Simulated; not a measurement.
One change: `O[Si](O)(O)CF` becomes `O[Si](O)(O)F`.

PBE0-D4/def2-TZVP geometries, multiplicity 1. Each molecule was computed in one conformer, which needn't be the lowest.

```
                                        property  `O[Si](O)(O)CF`
           LUMO energy (ωB97M-V/def2-TZVPP) / eV             2.05
             HOMO–LUMO gap (PBE/def2-TZVPP) / eV             6.64
  size of the dipole moment (PBE/def2-TZVPP) / D             0.57
         HOMO–LUMO gap (ωB97M-V/def2-TZVPP) / eV            12.95
size of the dipole moment (B3LYP/def2-TZVPP) / D             0.59
               HOMO energy (PBE/def2-TZVPP) / eV            -6.94
```

(1) Give the same properties after the change, and the shifts. (Estimate.)

## Answers

(1) The calculation gave: 
```csv
property,`O[Si](O)(O)F`,shift
LUMO energy (ωB97M-V/def2-TZVPP) / eV,1.87,-0.18
HOMO–LUMO gap (PBE/def2-TZVPP) / eV,7.39,0.75
size of the dipole moment (PBE/def2-TZVPP) / D,0.50,-0.07
HOMO–LUMO gap (ωB97M-V/def2-TZVPP) / eV,14.14,1.19
size of the dipole moment (B3LYP/def2-TZVPP) / D,0.55,-0.04
HOMO energy (PBE/def2-TZVPP) / eV,-7.92,-0.98
```

With PBE0 the HOMO falls by 1.22 eV and the LUMO falls by 0.22 eV, so the gap widens by about 1.00 eV. PBE moves the HOMO by -0.98 eV and ωB97M-V by -1.37 eV. Dipoles are sizes alone; their direction can turn.

B3LYP here is the variant with VWN-RPA as its local correlation; programs differ in this.

Positive LUMOs are unbound, so they and the gaps depend on the basis.

Wall-clock times of runs on species here (8 to 11 atoms): PBE0-D4/def2-TZVPP single point (2 runs), 2.8 to 3.4 s each on 2 to 4 threads; B97M-V/def2-TZVPP single point, 6.5 s on 2 threads; PBE0-D4/def2-TZVP relaxation (2 runs), 26 to 55 s each on 2 to 4 threads; PBE0-D4/def2-TZVP vibrational analysis, 1.8 min on 2 threads. The processor was Arm Neoverse V1 (where recorded). Some hosts were shared, and the program was a development build.
